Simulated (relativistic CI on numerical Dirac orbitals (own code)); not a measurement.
**What each ingredient does to the levels of Cf²¹⁺**

Base calculation: Dirac-Coulomb-Breit CI, KLI orbitals optimised for each configuration, model QED, unscaled Slater integrals.

CI space (outside the closed core [Kr] 4d10): 4f¹⁴5s²5p⁶5d⁹, 4f¹⁴5s²5p⁶5d⁸5f, 4f¹⁴5s²5p⁵5d¹⁰, 4f¹⁴5s²5p⁶5d⁸6s, 4f¹⁴5s²5p⁶5d⁸5g, 4f¹⁴5s5p⁶5d¹⁰, 4f¹⁴5s²5p⁵5d⁹5f, 4f¹⁴5s²5p⁶5d⁸6p, 4f¹⁴5s²5p⁶5d⁷5f6s, 4f¹⁴5s²5p⁶5d⁷6s6p, 4f¹⁴5s²5p⁶5d⁸6d, 4f¹⁴5s²5p⁵5d⁹5g, 4f¹⁴5s5p⁶5d⁹5f, 4f¹⁴5s²5p⁵5d⁹6s, 4f¹⁴5s²5p⁶5d⁸7s, 4f¹⁴5s²5p⁶5d⁸6f, 4f¹⁴5s²5p⁶5d⁷5f5g, 4f¹⁴5s²5p⁶5d⁸7p, 4f¹⁴5s²5p⁶5d⁸7f, 4f¹⁴5s²5p⁶5d⁸8p, 4f¹⁴5s²5p⁵5d⁹6d, 4f¹³5s²5p⁶5d¹⁰, 4f¹⁴5s5p⁶5d⁸6s6p, 4f¹⁴5s²5p⁶5d⁷6s², 4f¹⁴5s²5p⁶5d⁶5f6s², 4f¹⁴5s²5p⁶5d⁶5g6s², 4f¹⁴5s²5p⁵5d⁷5f6s², 4f¹⁴5p⁶5d¹⁰6s, 4f¹⁴5p⁵5d¹⁰5f6s. Double excitations out of closed p, d and f shells are left out; levels of such configurations are missing from the list, as are those of other unlisted configurations, and high levels can miss mixing partners.

Variants: (1) QED terms removed. Shifts of the energy above 4f¹⁴5s²5p⁶5d⁹ ²D5/2, in cm⁻¹, for the lowest level and the first level of each name with at least 55 % of one term (blank where a level changes its place among those of its configuration and J or its character, or is not in the variant):

```
                  Level     Base   Δ(1)
    4f¹⁴5s²5p⁶5d⁹ ²D5/2        0      0
    4f¹⁴5s²5p⁶5d⁹ ²D3/2   119370   -252
  4f¹⁴5s²5p⁶5d⁸6s ⁴F9/2  1014882  -3078
  4f¹⁴5s²5p⁶5d⁸6s ²F7/2  1028677  -3058
  4f¹⁴5s²5p⁵5d¹⁰ ²P°3/2  1049558   +847
4f¹⁴5s²5p⁶5d⁸5f ⁴I°15/2  1110707    +51
4f¹⁴5s²5p⁶5d⁸5f ⁴H°13/2  1119534    +50
  4f¹⁴5s²5p⁶5d⁸6s ⁴F7/2  1133217  -3320
  4f¹⁴5s²5p⁶5d⁸6s ⁴F5/2  1134866  -3325
  4f¹⁴5s²5p⁶5d⁸6s ⁴P3/2  1152192  -3329
  4f¹⁴5s²5p⁶5d⁸6s ²P3/2  1163971  -3313
  4f¹⁴5s²5p⁶5d⁸6s ²G9/2  1165752  -3317
  4f¹⁴5s²5p⁶5d⁸6s ²G7/2  1168554  -3315
  4f¹⁴5s²5p⁶5d⁸6s ²P1/2  1169955  -3307
```

At this charge energies of transitions that change n are usually good to better than 1 %, and those within a shell (Δn = 0) to a few per cent.

Ionisation energy from the two ground configurations alone: base 565.383 eV. The NIST ASD value (theoretical) is 566 eV.

LS names give the leading component of a level, which can be under half, so a name can repeat, a term be missing and a line seem to break the LS rules.

Time and hardware: of two timed runs behind this, the shorter took 7.3 s of wall time and the longer 8.2 s, on one thread of Intel Xeon 6975P-C (Granite Rapids). The hosts were shared with other jobs.
